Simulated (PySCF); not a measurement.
**Variants of one PySCF input: F2OSi**

Base input, run as `OMP_NUM_THREADS=1 python input.py` with PySCF 2.14:

```python
from pyscf import gto, scf, mp

mol = gto.M(
    atom='Si 0 0 0.147; O 0 0 1.618; F 1.2139 0 -0.7895; F -1.2139 0 -0.7895',
    basis='jorge-dzp-dkh',
    charge=0,
    spin=0,
    verbose=4,
)
mf = scf.RHF(mol)
mf = mf.sfx2c1e()
mf = mf.density_fit(auxbasis='def2-universal-jkfit')
mf.kernel()
mp.MP2(mf, frozen=8).kernel()
mf.dip_moment()
print('orbital energies (hartree):', mf.mo_energy[..., max(0, mol.nelec[1]-3):mol.nelec[0]+3].round(4))
```

Base result: E(SCF) = -563.642837 Eh, 11 cycles, E(MP2) − E(SCF) = -0.62926 Eh, μ(SCF) = 2.51 D. 

It ran on Arm Neoverse N1 (1 thread, shared host) in 2.1 s, peak memory 0.12 GiB.

Each row names what differs from the base; energies in brackets are changes from the base.

| change | result | wall time (s) |
| --- | --- | --- |
| PCM solvent, dielectric constant: none → 2.27; step after the SCF: mp2 → analyze | E(SCF) = -563.649959 Eh (-0.1938 eV), 11 cycles, μ(SCF) = 2.77 D | 9.4 |
| convergence threshold: default → 1e-16 | E(SCF) = -563.642837 Eh (+0.0000 eV), 17 cycles, E(MP2) − E(SCF) = -0.62926 Eh, μ(SCF) = 2.51 D | 2.1 |
| step after the SCF: mp2 → stability | E(SCF) = -563.642837 Eh (+0.0000 eV), 11 cycles, μ(SCF) = 2.51 D, internal stable; real -> complex stable; RHF/RKS -> UHF/UKS stable | 12 |
| step after the SCF: mp2 → gradient | E(SCF) = -563.642837 Eh (+0.0000 eV), 11 cycles, μ(SCF) = 2.51 D | 3.3 |
| functional: none (Hartree–Fock) → 0.5*hf+0.5*b88,lyp; SCF type: RHF → RKS; step after the SCF: mp2 → analyze | E(SCF) = -565.275078 Eh, 10 cycles, μ(SCF) = 2.28 D | 6.5 |
| functional: none (Hartree–Fock) → scan; SCF type: RHF → RKS; step after the SCF: mp2 → analyze | E(SCF) = -565.327335 Eh, 10 cycles, μ(SCF) = 2.13 D | 11 |
| electric field along z (a.u.): none → 0.001 | E(SCF) = -563.641862 Eh (+0.0265 eV), 11 cycles, E(MP2) − E(SCF) = -0.62943 Eh, μ(SCF) = 2.45 D | 1.9 |
| spin (2S): 0 → 4; SCF type: RHF → UHF [a high spin state] | E(SCF) = -563.214732 Eh (+11.6493 eV), 12 cycles, E(MP2) − E(SCF) = -0.52120 Eh, ⟨S²⟩ = 6.010, μ(SCF) = 5.36 D | 2.6 |
| spin-free X2C: on → off [unsound on purpose] | E(SCF) = -562.720612 Eh, 11 cycles, E(MP2) − E(SCF) = -0.62855 Eh, μ(SCF) = 2.51 D | 1.8 |
| functional: none (Hartree–Fock) → r2scan; SCF type: RHF → RKS; step after the SCF: mp2 → analyze | E(SCF) = -565.247323 Eh, 10 cycles, μ(SCF) = 2.13 D | 11 |
| length unit: angstrom → bohr [unsound on purpose] | E(SCF) = -554.485383 Eh, 12 cycles, E(MP2) − E(SCF) = -0.55623 Eh, μ(SCF) = 2.48 D | 2 |
